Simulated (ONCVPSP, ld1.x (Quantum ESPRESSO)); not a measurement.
## Pseudopotentials across the periodic table

Generated with ld1.x 7.5 (TM, RRKJ, ultrasoft, PAW), atompaw 4.2 or ONCVPSP 4.0.1. The cutoff is in Ry: for ld1.x and atompaw files where the sum of valence levels is converged to 10 mRy in a Bessel basis, for ONCV files where the hardest occupied wave has 1 mHa per electron of residual kinetic energy. The error is the largest all-electron minus pseudo excitation energy over each file’s own four to seven test configurations (ionisations up to +4, promotions, holes and added fractions of an electron), all of which were solved. The labels leave out finer settings (local radius, basis sizes, second energies), which also bear on the numbers. Spin-polarised tests are not counted. The rows are a selection from randomly drawn settings: files with unsolved tests, undetermined cutoffs or missed reference levels are left out.

A true bound ghost makes a file unfit for plane-wave use even where its test errors are small: the radial tests pick states by their node count and pass the ghost by.

| element | potential | cutoff (Ry) | largest error (meV) | bound ghosts |
| --- | --- | --- | --- | --- |
| B | PAW, LDA (PZ), scalar-relativistic, rc 1.75/2.55 (sp), local smoothed, core correction yes, reference 2s1.75 2p1.25 | 8 | -6.0 | none |
| O | PAW, PBE, scalar-relativistic, rc 0.75/1.65/1.50 (spd), local smoothed, core correction yes, reference 2s2 2p4 | 55 | -66 | none |
| P | TM semilocal, PBE, scalar-relativistic, rc 1.20/1.70/1.50 (spd), local p, core correction yes, reference 3s1 3p4 | 40 | +237 | none |
| Ar | TM, PBE, non-relativistic, rc 1.10/1.45 (sp), local smoothed, core correction yes, reference 3s2 3p6 | 60 | +264 | none |
| Mn | TM semilocal, PBEsol, non-relativistic, rc 2.00/2.15/1.50 (spd), local s, core correction no, reference 3d5 4s1 4p1 | 100 | +33 | none |
| Cs | TM, LDA (PZ), fully relativistic, rc 3.85/2.55/3.45/3.05 (spdf), local f, core correction yes, reference 5p6 5d0 6s1 6p0 | 15 | -132 | s |
| Ho | TM, LDA (PZ), fully relativistic, rc 2.80/3.75/1.95 (spd), local smoothed, core correction yes, reference 5d1 6s1.5 6p0 | 18 | -64 | none |
| Au | ONCV, LDA (Perdew-Zunger), scalar-relativistic, rc 2.15/1.75/2.05 (spd), local smoothed, core correction yes, reference 5p6 5d9 6s2, qcut 2.4/8.5/8.4, projectors 2/3/1 | 42 | -67 | s |
| At | TM, PBEsol, scalar-relativistic, rc 1.45/1.75/1.70 (spd), local d, core correction yes, reference 6s1.75 6p5.25 | 70 | -313 | s, p |

Question: Fill in the row for Fm: TM, PBE, scalar-relativistic, rc 2.95/4.10/3.35 (spd), local smoothed, core correction yes, reference 6d1 7s2 7p0.

Answer: cutoff 10 Ry, largest error -108 meV, bound ghosts: none.

Time and hardware: 10 timed runs behind this needed 1.3 to 4.2 s of wall time each (median 2.7 s), on one thread (processor not recorded). Among them: ONCVPSP, 3.3 s.
